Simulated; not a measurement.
Values are calculated unless marked as measured or tabulated.
Task: Species: Am II. Configuration: [Rn] 5f6.5 7s1 7p0.5 (fractional occupations, a model configuration). Level of theory: scalar-relativistic Kohn-Sham, PBE, spin-unpolarised, spherical densities, point nucleus (a radial shooting solver on a logarithmic mesh with Libxc functionals). Some entries of the table are withheld. Estimate them.

orbital,occ.,eigenvalue (eV),<1/r> (bohr^-1)
1s,2,-125671.2,(1)
2s,2,-23795.98,30.79
2p,6,-19517.98,25.17
3s,2,-6076.560,11.31
3p,6,-4899.230,9.738
3d,10,-3933.746,9.000
4s,2,-1583.952,4.942
4p,6,-1200.222,(2)
4d,10,-833.2731,3.888
4f,14,-450.6825,3.548
5s,2,-363.1494,2.253
5p,6,(3),(4)
5d,10,-121.0343,1.611
6s,2,-60.1932,0.9586
6p,6,-31.7983,0.7511
5f,6.5,-11.9069,1.037
7s,1,-10.1586,0.3476
7p,0.5,-5.8561,0.2530

Result: 
(1) 1s <1/r> (bohr^-1): 130.7
(2) 4p <1/r> (bohr^-1): 4.304
(3) 5p eigenvalue (eV): -242.7079
(4) 5p <1/r> (bohr^-1): 1.931

The calculation behind this took 0.24 s of wall time on one thread (processor not recorded).
